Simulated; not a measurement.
PBE against B3LYP (VWN5) for AlBr2, multiplicity 2. Each level is taken at its own relaxed geometries (where no basis is named, def2-TZVP; DFT functionals carry a dispersion term only where D3 is named).

The structure compared is the lowest at B3LYP (VWN5) among those that both levels reach and that pass the checks made (modes over 15 cm⁻¹, clear bonding, no singlet with degenerate open orbitals and, where defined, T1 under 0.022 for singlets or 0.03 for open shells and <S²> within 0.1 of the pure value). Its geometry at B3LYP (VWN5):

```xyz
3

Al     0.6585     0.2667     0.2678
Br    -0.4680     1.4274    -1.3472
Br    -0.1905    -1.6941     1.0794
```
Charge 0, spin multiplicity 2.

```
quantity                                 PBE  B3LYP (VWN5)  PBE − B3LYP (VWN5)
-------------------------------------  -----  ------------  ------------------
mean Br–Al bond (Å)                    2.288         2.286              +0.002
highest mode (cm⁻¹)                      444           445                  -1
harmonic zero-point energy (kcal/mol)   1.23          1.24               -0.01
```

The ab initio and DFT runs are unrestricted. Only some starts were tried; other isomers or loose complexes may lie lower. Modes are matched by rank, not by symmetry. 

B3LYP (VWN5) is itself an approximate functional, so these are differences between two approximations. Differences are taken before rounding.
Like structures have the same bonds, angles within 12° and torsions within 30°; open shells and d-metal species must also agree within 0.045 Å and 12 % in the top mode, and such a diatomic may not be both longer by over 0.015 Å and stiffer by over 3 % at one level, to screen out the grossest mismatches of electronic state.
Bonds are judged by distance (1.2 times the sum of covalent radii, 1.32 for bridging hydrogen, 1.5 where pieces are held stiffly; atoms across a flat four-ring of two O, N, S or halogen bridges, and doubly bridged s-block atoms, are not joined).
